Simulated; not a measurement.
Species: a nucleus of charge 87.1 with 87 electrons. Configuration: [Rn] 7s1. Method: scalar-relativistic Kohn-Sham, PBE, spin-polarised, spherical densities, finite nucleus; open shells are filled with parallel spins first (spin-orbit coupling, left out, can overturn this in heavy ions); Fermi nuclear charge, rms radius 5.6951 fm; computed with a radial shooting solver on a logarithmic mesh with Libxc functionals.

Unscreened Slater integrals over Kohn-Sham orbitals (eV). They are taken over the spin-up orbitals.

integral     value
F0(7s,7s)   4.6604
F0(7s,6p)   5.7979
G1(7s,6p)  0.55698
F0(7s,6s)   5.9255
G0(7s,6s)  0.20300
F0(7s,5d)   6.1085
G2(7s,5d)  0.17591
F0(6p,6p)   10.926
F2(6p,6p)   5.9104
F0(6p,6s)   12.110
G1(6p,6s)   7.4285
F0(6p,5d)   13.500
F2(6p,5d)   4.2692
G1(6p,5d)   1.3740
G3(6p,5d)   1.2506
F0(6s,6s)   13.953
F0(6s,5d)   16.519
G2(6s,5d)   3.0334
F0(5d,5d)   23.782
F2(5d,5d)   12.580
F4(5d,5d)   8.5091

Run time: the calculation behind this needed 0.42 s of wall time on one thread (processor not recorded).
